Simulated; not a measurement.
All-electron atom: Md in [Rn] 5f13 7s1 7p1 (not the ground configuration). Method: scalar-relativistic Kohn-Sham, PBE, spin-polarised, spherical densities, point nucleus; open shells are filled with parallel spins first (spin-orbit coupling, left out, can overturn this in heavy ions); computed with a radial shooting solver on a logarithmic mesh with Libxc functionals.

Unscreened Slater integrals over Kohn-Sham orbitals (cm^-1). They are taken over the spin-up orbitals.

| integral | value |
|---|---|
| F0(7p,7p) | 35384 |
| F2(7p,7p) | 19017 |
| F0(7p,7s) | 41341 |
| G1(7p,7s) | 20696 |
| F0(7p,5f) | 46226 |
| F2(7p,5f) | 5232.3 |
| G2(7p,5f) | 1280.6 |
| G4(7p,5f) | 1111.6 |
| F0(7p,6p) | 45448 |
| F2(7p,6p) | 8016.0 |
| G0(7p,6p) | 1295.4 |
| G2(7p,6p) | 1724.9 |
| F0(7s,7s) | 54101 |
| F0(7s,5f) | 69220 |
| G3(7s,5f) | 3346.2 |
| F0(7s,6p) | 67184 |
| G1(7s,6p) | 6727.0 |
| F0(5f,5f) | 185900 |
| F2(5f,5f) | 90802 |
| F4(5f,5f) | 58963 |
| F6(5f,5f) | 43201 |
| F0(5f,6p) | 142660 |
| F2(5f,6p) | 60683 |
| G2(5f,6p) | 38892 |
| G4(5f,6p) | 28540 |
| F0(6p,6p) | 124900 |
| F2(6p,6p) | 67822 |

Derived for the open shells (J is the average intra-shell exchange parameter used in DFT+U). 5f: F4/F2 = 0.649, F6/F2 = 0.476, J = (286 F2 + 195 F4 + 250 F6)/6435 = 7501 cm^-1. 7p: J = F2/5 = 3803 cm^-1.

Run time: the calculation behind this took 0.44 s (wall time) on one thread (processor not recorded).
